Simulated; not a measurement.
Reaction (ligand exchange at a Zn–N bond): `[CH3][Zn][NH2]` + `[SiH3]S` → `[CH3][Zn][S][SiH3]` + NH₃

Isolated molecules relaxed with PBE0-D4/def2-TZVP; ΔE leaves out vibrations. CBS: MP2 limit from def2 TZ/QZ plus the TZ coupled-cluster correction, frozen cores. This one scheme is used for every species. Scalar relativity is left out up to krypton. One conformer a species, not always the lowest.

`[CH3][Zn][NH2]`:

```xyz
8

C    -0.078    1.447    0.741
Zn   -0.015   -0.265   -0.142
N    -0.077   -1.869   -1.003
H    -0.192    2.253    0.012
H     0.837    1.632    1.309
H    -0.923    1.498    1.431
H     0.032   -2.719   -0.471
H     0.417   -1.978   -1.877
```

`[SiH3]S`:

Z-matrix (Å, degrees):
```
Si
S 1 2.137
H 1 1.485 2 111.6
H 1 1.485 2 111.6 3 -122.0
H 1 1.482 2 104.8 3 119.0
H 2 1.344 1 94.7 3 60.9
```

`[CH3][Zn][S][SiH3]`:

Cartesian coordinates in Å:
```
C -1.495 -1.987 0.285
Zn 0.031 -0.844 0.600
S 1.769 0.408 0.990
Si 1.338 1.971 -0.385
H -1.737 -2.013 -0.779
H -2.367 -1.620 0.829
H -1.283 -3.006 0.615
H 0.063 2.667 -0.062
H 1.231 1.473 -1.784
H 2.451 2.950 -0.309
```

NH₃:

Cartesian coordinates in Å:
```
N 0.160 -0.232 0.005
H 0.660 0.575 0.355
H -0.148 -0.008 -0.933
H -0.672 -0.335 0.573
```

```json
{"species": "`[CH3][Zn][NH2]`", "HF/def2-QZVPP energy (Eh)": "-1873.11172"}
{"species": "`[SiH3]S`", "HF/def2-QZVPP energy (Eh)": "-688.85910"}
{"species": "`[CH3][Zn][S][SiH3]`", "HF/def2-QZVPP energy (Eh)": "-2505.78518"}
{"species": "NH₃", "HF/def2-QZVPP energy (Eh)": "-56.22439"}
```

Q: Work out ΔE.

A: ΔE = (-2505.78518) + (-56.22439) − (-1873.11172) − (-688.85910) = -0.03875 Eh = -101.7 kJ/mol. CCSD(T)/CBS gives -95.3 kJ/mol.

Largest T1 diagnostic among the species: 0.014.

Leaving LDA and LC-ωPBE aside and taking each functional with its dispersion term where it has one, the values, not all of them listed here, spread over 13.1 kJ/mol, from r2SCAN0-D4 to BLYP-D4. LDA lies +5.5 kJ/mol from PBE without D4. At CCSD(T), def2-SVP lies −4.6 kJ/mol from the extrapolated value and def2-TZVPP +4.8 kJ/mol.

Wall times of runs on species here (4 to 10 atoms): CCSD(T)/def2-SVP single point (2 runs), 0.45 to 0.51 s each on 2 threads; PBE0-D4/def2-TZVPP single point (4 runs), 0.46 to 2.6 s each on 2 to 4 threads; MP2/def2-QZVPP single point, 5.5 s on 2 threads; PBE0-D4/def2-TZVP vibrational analysis (4 runs), 7.5 s to 1.7 min each on 2 to 4 threads. They ran on various AMD EPYC, Arm Neoverse and Intel Xeon processors (where recorded). Some hosts were shared, so the times are rough. The program was a development build.
